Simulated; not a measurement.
# Molecular dynamics of BH₅InNOS

input.yaml

```yaml
crystal:
  periodic: [false, false, false]
  atoms:
    - { symbol: "N", position_ang: [0.904019, 1.231147, 1.626558] }
    - { symbol: In, position_ang: [0.694623, 0.246165, -0.128818] }
    - { symbol: O, position_ang: [1.938414, 1.15088, -1.411387] }
    - { symbol: B, position_ang: [-0.521689, -1.565006, -0.563007] }
    - { symbol: S, position_ang: [-2.297239, -1.687442, -0.919377] }
    - { symbol: H, position_ang: [1.698058, 1.842186, 1.738888] }
    - { symbol: H, position_ang: [0.659783, 0.818282, 2.511716] }
    - { symbol: H, position_ang: [1.993176, 0.780323, -2.287995] }
    - { symbol: H, position_ang: [-1.923899, -2.286749, 0.286038] }
    - { symbol: H, position_ang: [-3.145256, -0.529774, -0.852616] }
basis:
  gaussian: { orbitals: def2-SVP }
hamiltonian:
  xc: { name: BHLYP }
md:
  timestep: 0.5
  n_steps: 200
  ensemble: nve
  temperature: 300.0
  initial_velocities: maxwell_boltzmann
  seed: 9305
```

Launched with:

```bash
$ dft run input.yaml --threads 2 --pin off --max-ram 3072MiB --backend cpu --events-out ev --progress --plain --runs-dir out
```

It starts at the highest image of a converged band. Of that band: Neighbouring images differ by up to 3.2 eV, so the band resolves the path poorly. A vibrational analysis at the climbing image gives one clearly imaginary mode, 1421i cm⁻¹: a first-order saddle point.

Output, in part (one step line in 4, the closing report, with atoms numbered from 0):

```
md step     0: t =     0.00 fs  T =   300.0 K  F+E_penalty+E_count = -20288.33124792 eV  E_kin = 0.310224 eV  conserved = -20288.02102392 eV  (35 SCF iters)
md step     4: t =     2.00 fs  T =   173.6 K  F+E_penalty+E_count = -20288.19725793 eV  E_kin = 0.179523 eV  conserved = -20288.01773488 eV  (32 SCF iters)
md step     8: t =     4.00 fs  T =   195.9 K  F+E_penalty+E_count = -20288.22222637 eV  E_kin = 0.202580 eV  conserved = -20288.01964657 eV  (41 SCF iters)
md step    12: t =     6.00 fs  T =   158.7 K  F+E_penalty+E_count = -20288.18174514 eV  E_kin = 0.164133 eV  conserved = -20288.01761255 eV  (43 SCF iters)
md step    16: t =     8.00 fs  T =   337.1 K  F+E_penalty+E_count = -20288.36807394 eV  E_kin = 0.348567 eV  conserved = -20288.01950667 eV  (40 SCF iters)
md step    20: t =    10.00 fs  T =   615.4 K  F+E_penalty+E_count = -20288.65261491 eV  E_kin = 0.636378 eV  conserved = -20288.01623657 eV  (37 SCF iters)
md step    24: t =    12.00 fs  T =  1506.7 K  F+E_penalty+E_count = -20289.57353574 eV  E_kin = 1.558048 eV  conserved = -20288.01548740 eV  (37 SCF iters)
md step    28: t =    14.00 fs  T =  3169.6 K  F+E_penalty+E_count = -20291.30134459 eV  E_kin = 3.277626 eV  conserved = -20288.02371861 eV  (34 SCF iters)
md step    32: t =    16.00 fs  T =  4395.6 K  F+E_penalty+E_count = -20292.57120027 eV  E_kin = 4.545426 eV  conserved = -20288.02577435 eV  (34 SCF iters)
md step    36: t =    18.00 fs  T =  4378.5 K  F+E_penalty+E_count = -20292.55473142 eV  E_kin = 4.527710 eV  conserved = -20288.02702155 eV  (34 SCF iters)
md step    40: t =    20.00 fs  T =  3224.0 K  F+E_penalty+E_count = -20291.35336588 eV  E_kin = 3.333912 eV  conserved = -20288.01945389 eV  (34 SCF iters)
md step    44: t =    22.00 fs  T =  2208.3 K  F+E_penalty+E_count = -20290.30230213 eV  E_kin = 2.283574 eV  conserved = -20288.01872821 eV  (37 SCF iters)
md step    48: t =    24.00 fs  T =  1581.2 K  F+E_penalty+E_count = -20289.65345466 eV  E_kin = 1.635051 eV  conserved = -20288.01840358 eV  (38 SCF iters)
md step    52: t =    26.00 fs  T =  1369.6 K  F+E_penalty+E_count = -20289.43498973 eV  E_kin = 1.416281 eV  conserved = -20288.01870877 eV  (38 SCF iters)
md step    56: t =    28.00 fs  T =  1515.0 K  F+E_penalty+E_count = -20289.58433723 eV  E_kin = 1.566678 eV  conserved = -20288.01765915 eV  (34 SCF iters)
md step    60: t =    30.00 fs  T =  2123.9 K  F+E_penalty+E_count = -20290.21523757 eV  E_kin = 2.196242 eV  conserved = -20288.01899532 eV  (39 SCF iters)
md step    64: t =    32.00 fs  T =  2879.0 K  F+E_penalty+E_count = -20291.00689185 eV  E_kin = 2.977074 eV  conserved = -20288.02981803 eV  (38 SCF iters)
md step    68: t =    34.00 fs  T =  2233.5 K  F+E_penalty+E_count = -20290.32113915 eV  E_kin = 2.309633 eV  conserved = -20288.01150604 eV  (38 SCF iters)
md step    72: t =    36.00 fs  T =  2298.7 K  F+E_penalty+E_count = -20290.40986726 eV  E_kin = 2.377056 eV  conserved = -20288.03281078 eV  (36 SCF iters)
md step    76: t =    38.00 fs  T =  1332.9 K  F+E_penalty+E_count = -20289.39760112 eV  E_kin = 1.378284 eV  conserved = -20288.01931690 eV  (40 SCF iters)
md step    80: t =    40.00 fs  T =   492.4 K  F+E_penalty+E_count = -20288.52536618 eV  E_kin = 0.509140 eV  conserved = -20288.01622618 eV  (41 SCF iters)
md step    84: t =    42.00 fs  T =   617.1 K  F+E_penalty+E_count = -20288.65471353 eV  E_kin = 0.638178 eV  conserved = -20288.01653562 eV  (40 SCF iters)
md step    88: t =    44.00 fs  T =  1650.6 K  F+E_penalty+E_count = -20289.72532920 eV  E_kin = 1.706847 eV  conserved = -20288.01848193 eV  (38 SCF iters)
md step    92: t =    46.00 fs  T =  3013.9 K  F+E_penalty+E_count = -20291.14622986 eV  E_kin = 3.116584 eV  conserved = -20288.02964620 eV  (37 SCF iters)
md step    96: t =    48.00 fs  T =  3281.2 K  F+E_penalty+E_count = -20291.40514278 eV  E_kin = 3.393044 eV  conserved = -20288.01209902 eV  (36 SCF iters)
md step   100: t =    50.00 fs  T =  3799.2 K  F+E_penalty+E_count = -20291.96042496 eV  E_kin = 3.928718 eV  conserved = -20288.03170734 eV  (36 SCF iters)
md step   104: t =    52.00 fs  T =  2821.6 K  F+E_penalty+E_count = -20290.93739813 eV  E_kin = 2.917714 eV  conserved = -20288.01968454 eV  (37 SCF iters)
md step   108: t =    54.00 fs  T =  1780.8 K  F+E_penalty+E_count = -20289.86025089 eV  E_kin = 1.841448 eV  conserved = -20288.01880296 eV  (39 SCF iters)
md step   112: t =    56.00 fs  T =  1133.9 K  F+E_penalty+E_count = -20289.18938355 eV  E_kin = 1.172544 eV  conserved = -20288.01683906 eV  (40 SCF iters)
md step   116: t =    58.00 fs  T =  1159.9 K  F+E_penalty+E_count = -20289.21759548 eV  E_kin = 1.199480 eV  conserved = -20288.01811503 eV  (41 SCF iters)
md step   120: t =    60.00 fs  T =  1791.6 K  F+E_penalty+E_count = -20289.86940713 eV  E_kin = 1.852650 eV  conserved = -20288.01675710 eV  (41 SCF iters)
md step   124: t =    62.00 fs  T =  2947.2 K  F+E_penalty+E_count = -20291.07918413 eV  E_kin = 3.047660 eV  conserved = -20288.03152434 eV  (39 SCF iters)
md step   128: t =    64.00 fs  T =  2390.6 K  F+E_penalty+E_count = -20290.48223924 eV  E_kin = 2.472026 eV  conserved = -20288.01021295 eV  (37 SCF iters)
md step   132: t =    66.00 fs  T =  2686.8 K  F+E_penalty+E_count = -20290.81441573 eV  E_kin = 2.778400 eV  conserved = -20288.03601539 eV  (36 SCF iters)
md step   136: t =    68.00 fs  T =  1773.9 K  F+E_penalty+E_count = -20289.85269628 eV  E_kin = 1.834331 eV  conserved = -20288.01836518 eV  (35 SCF iters)
md step   140: t =    70.00 fs  T =   938.2 K  F+E_penalty+E_count = -20288.98811846 eV  E_kin = 0.970176 eV  conserved = -20288.01794270 eV  (37 SCF iters)
md step   144: t =    72.00 fs  T =   747.2 K  F+E_penalty+E_count = -20288.78911765 eV  E_kin = 0.772703 eV  conserved = -20288.01641507 eV  (37 SCF iters)
md step   148: t =    74.00 fs  T =  1337.0 K  F+E_penalty+E_count = -20289.40108712 eV  E_kin = 1.382567 eV  conserved = -20288.01851963 eV  (33 SCF iters)
md step   152: t =    76.00 fs  T =  2480.4 K  F+E_penalty+E_count = -20290.58327095 eV  E_kin = 2.564969 eV  conserved = -20288.01830168 eV  (34 SCF iters)
md step   156: t =    78.00 fs  T =  3863.1 K  F+E_penalty+E_count = -20292.02600979 eV  E_kin = 3.994704 eV  conserved = -20288.03130569 eV  (35 SCF iters)
md step   160: t =    80.00 fs  T =  4108.5 K  F+E_penalty+E_count = -20292.25938176 eV  E_kin = 4.248558 eV  conserved = -20288.01082327 eV  (35 SCF iters)
md step   164: t =    82.00 fs  T =  4660.8 K  F+E_penalty+E_count = -20292.85311274 eV  E_kin = 4.819602 eV  conserved = -20288.03351084 eV  (34 SCF iters)
md step   168: t =    84.00 fs  T =  3375.2 K  F+E_penalty+E_count = -20291.50967308 eV  E_kin = 3.490262 eV  conserved = -20288.01941142 eV  (30 SCF iters)
md step   172: t =    86.00 fs  T =  2112.9 K  F+E_penalty+E_count = -20290.20210800 eV  E_kin = 2.184862 eV  conserved = -20288.01724552 eV  (37 SCF iters)
md step   176: t =    88.00 fs  T =  1453.0 K  F+E_penalty+E_count = -20289.52111408 eV  E_kin = 1.502543 eV  conserved = -20288.01857097 eV  (37 SCF iters)
md step   180: t =    90.00 fs  T =  1271.0 K  F+E_penalty+E_count = -20289.33207198 eV  E_kin = 1.314270 eV  conserved = -20288.01780214 eV  (37 SCF iters)
md step   184: t =    92.00 fs  T =  1595.9 K  F+E_penalty+E_count = -20289.66871048 eV  E_kin = 1.650337 eV  conserved = -20288.01837397 eV  (37 SCF iters)
md step   188: t =    94.00 fs  T =  2341.9 K  F+E_penalty+E_count = -20290.43979156 eV  E_kin = 2.421702 eV  conserved = -20288.01808951 eV  (37 SCF iters)
md step   192: t =    96.00 fs  T =  3261.5 K  F+E_penalty+E_count = -20291.40867554 eV  E_kin = 3.372675 eV  conserved = -20288.03600006 eV  (36 SCF iters)
md step   196: t =    98.00 fs  T =  2026.5 K  F+E_penalty+E_count = -20290.09834305 eV  E_kin = 2.095554 eV  conserved = -20288.00278888 eV  (35 SCF iters)
md step   200: t =   100.00 fs  T =  2867.8 K  F+E_penalty+E_count = -20291.00426244 eV  E_kin = 2.965522 eV  conserved = -20288.03873996 eV  (32 SCF iters)
Total energy: -20291.00445476 eV, -745.6806599757 hartree
Atom 0 at     0.825291     1.316553     1.550830 Å, force    -1.331552    -0.014709     1.481996 eV/Å
Atom 1 at     0.720979     0.184139    -0.113665 Å, force     0.051756     1.115483     1.485101 eV/Å
Atom 2 at     1.753872     1.159734    -1.450436 Å, force     0.449591    -0.084805    -1.864281 eV/Å
Atom 3 at    -0.548490    -1.520043    -0.130058 Å, force    -3.490969     0.139313    -2.836966 eV/Å
Atom 4 at    -2.273508    -1.558668    -1.031546 Å, force     0.893329     2.514989     4.050570 eV/Å
Atom 5 at     1.010110     2.292689     1.623232 Å, force     0.679770     0.650805    -0.477768 eV/Å
Atom 6 at     0.059558     1.213161     2.239440 Å, force     0.748642    -0.449866    -0.657362 eV/Å
Atom 7 at     1.778615     0.905456    -2.392551 Å, force    -0.056820     0.194192     1.212870 eV/Å
Atom 8 at    -0.211967    -2.119396    -1.018721 Å, force     1.989518    -2.454698    -0.782552 eV/Å
Atom 9 at    -2.800833    -0.507740    -0.184728 Å, force     0.066735    -1.610704    -1.611608 eV/Å
Dipole moment:    -0.353983    -0.275660    -0.058040 e Å
```

The run went to its last step. Fragments with unpaired electrons part while the orbitals are held closed-shell, so from then on the energies and the motion are artefacts of the method.

The step under study would form S5–H9 and break B4–H9. These pairs go: S5–H9 1.40 → 2.14 Å, B4–H9 1.79 → 1.12 Å. In the last frame they stand as before the step (other bonds may differ from the relaxed reactants and products). These pairs come and go: their bonding changes 12 times, last at 95 of 100 fs, so the outcome isn't settled. It ends as one piece, BH5InNOS. Pairs count as bonded within 1.25 times the sum of covalent radii (0.12 Å more for H–H).

Last frame:

```xyz
10
Properties=species:S:1:pos:R:3
N 0.825 1.317 1.551
In 0.721 0.184 -0.114
O 1.754 1.160 -1.450
B -0.548 -1.520 -0.130
S -2.273 -1.559 -1.032
H 1.010 2.293 1.623
H 0.060 1.213 2.239
H 1.779 0.905 -2.393
H -0.212 -2.119 -1.019
H -2.801 -0.508 -0.185
```

Run time: 10 min on 2 threads of Arm Neoverse V2 (shared host), peak memory 0.27 GiB.
